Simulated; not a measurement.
Numerical settings for neutral rutherfordium, [Rn] 5f14 6d2 7s2. Method: scalar-relativistic Kohn-Sham, LDA (Slater exchange, Perdew-Wang correlation), spin-polarised, spherical densities, finite nucleus; open shells are filled with parallel spins first (spin-orbit coupling, left out, can overturn this in heavy ions); Fermi nuclear charge, rms radius 5.95 fm (estimated from 0.836 A^(1/3) + 0.57 fm); computed with a radial shooting solver on a logarithmic mesh with Libxc functionals. The defaults (mesh step 0.008 in ln r, mesh end at 40 bohr or more with all orbitals vanishing there, Anderson mixing 0.5 over 9 steps, residual threshold near 1e-9 with the energy settled to 1e-9 hartree or 1e-11 of itself, here a cap of 86 iterations) give E = -38442.684 hartree and 6d at -2.647 eV in 15 iterations. Run on one thread of a shared host, so times are rough (Intel(R) Xeon(R) Platinum 8559C): 0.36 s of CPU time, 0.36 s wall, 15 iterations on 2440 mesh points. Changes against that run (0 stands for a change within the tolerance of the run):

setting	iterations	converged	E (mhartree)	e(6d) (meV)	CPU (s)
mesh step in ln r 0.003	15	yes	0	0	1
mesh step in ln r 0.005	15	yes	0	0	0.59
mesh step in ln r 0.05	15	yes	+0.904	-0.0149	0.07
mesh end (bohr) 2	14	level above zero	+2.29e+04	+9.62e+04	0.29
mesh end (bohr) 8	15	yes	+7.46	+357	0.34
residual threshold 0.001	11	yes	0	+0.0766	0.31
residual threshold 0.01	11	yes	0	+0.0766	0.31
mixing 0.2	19	yes	0	0	0.47
linear mixing, mixing 0.8	86	no	+1.47e+05	+1.58e+03	4
linear mixing, mixing 0.2	86	no	0	0	1.5
mixing history 20	20	yes	0	0	0.44
iteration cap 2	2	no	-2.45e+03	-5.49e+03	0.08

Settled on a wrong energy, with an occupied level pushed above zero by the early mesh end: mesh end (bohr) 2 (+22.9 hartree). Apart from these: settings that end as converged yet miss the energy by more than 1 mhartree: mesh end (bohr) 8 (+0.00746 hartree). A mesh that ends early acts as a hard wall.
